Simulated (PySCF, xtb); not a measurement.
One start, two levels: Al2Cl2, start arrangement: two intended bridges, folded.

```xyz
4

Al     0.0672    -1.2327    -0.7995
Al     0.8941     0.5202     1.0456
Cl     0.3750     1.1170    -1.2293
Cl    -1.3363    -0.4046     0.9833
```
Charge 0, spin multiplicity 1.

With GFN2-xTB (xtb) the first stationary point (first-order saddle, 147i cm⁻¹; C2v, probably held by the symmetry of the start) lies 1.45 kcal/mol below the start; after following the imaginary mode down by a further 14.6 kcal/mol, the atoms rearrange to a network that is a twisted (dihedral 86°) chain Cl–Al–Al–Cl, SMILES [Cl][Al][Al][Cl]; point group C2.

What does PBE-D3(BJ)/def2-SVP, restricted, density fitting in PySCF give from the same start?

A different structure: the first stationary point (minimum) lies 13.7 kcal/mol below the start; the network of the start is kept, and the end is planar, 4 bonds (2 Al with 2 neighbours, 2 Cl with 2 neighbours), SMILES [Al]1<-[Cl][Al]<-[Cl]1; point group D2h.
Bond lengths (Å): Al1–Cl3 2.461, Al1–Cl4 2.462, Al2–Cl3 2.461, Al2–Cl4 2.462; angles (°): Cl3–Al1–Cl4 84.6, Cl3–Al2–Cl4 84.6, Al1–Cl3–Al2 95.4, Al1–Cl4–Al2 95.4.  Bonds are judged by distance (1.2 times the sum of covalent radii, 1.32 for bridging hydrogen, 1.5 where pieces are held stiffly; atoms across a flat four-ring of two O, N, S or halogen bridges, and doubly bridged s-block atoms, are not joined).
